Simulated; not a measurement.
Reactions of `OCO[SiH2]O`.

Isolated molecules relaxed with PBE0-D4/def2-TZVP; ΔE leaves out vibrations. CBS: MP2 limit from def2 TZ/QZ plus the TZ coupled-cluster correction, frozen cores. This one scheme is used for every species, atoms too. No spin–orbit coupling; open shells (•) take unrestricted orbitals. Spin–orbit coupling would lower the free atoms: a little for C, O, Si. One conformer a species, not always the lowest.

**Question.** Order these by ΔE at CCSD(T)/CBS, lowest first. (An estimate is asked.)
A. `OCO[SiH2]O` + NH₃ → `N[SiH2]OCO` + H₂O
B. `OCO[SiH2]O` + H₂ → `OCO[SiH3]` + H₂O
C. `OCO[SiH2]O` → C• + 6 H• + 3 O• + Si•
D. `OCO[SiH2]O` + CH₄ → `C[SiH2]OCO` + H₂O
E. `OCO[SiH2]O` → `OCO` + `O[SiH]`
F. `OCO[SiH2]O` + H₂S → `O[SiH2]OCS` + H₂O
G. `OCO[SiH2]O` + `O[Si](F)(Cl)Cl` → `O[SiH2]O[Si](F)(Cl)Cl` + `OCO`

**Answer.** G (-5.1 kcal/mol), F (-3.1 kcal/mol), A (+11.5 kcal/mol), B (+24.2 kcal/mol), D (+26.7 kcal/mol), E (+70.5 kcal/mol), C (+999.0 kcal/mol).

Largest T1 diagnostic: 0.016, for `O[SiH]`.

Wall-clock times of runs on species here: PBE0-D4/def2-TZVP relaxation (14 runs), 0.15 to 86 s each. They ran on 2 to 4 threads of various AMD EPYC and Arm Neoverse processors (where recorded), plus one NVIDIA H100 GPU for one of the runs. Some shared hosts and GPUs; development build.
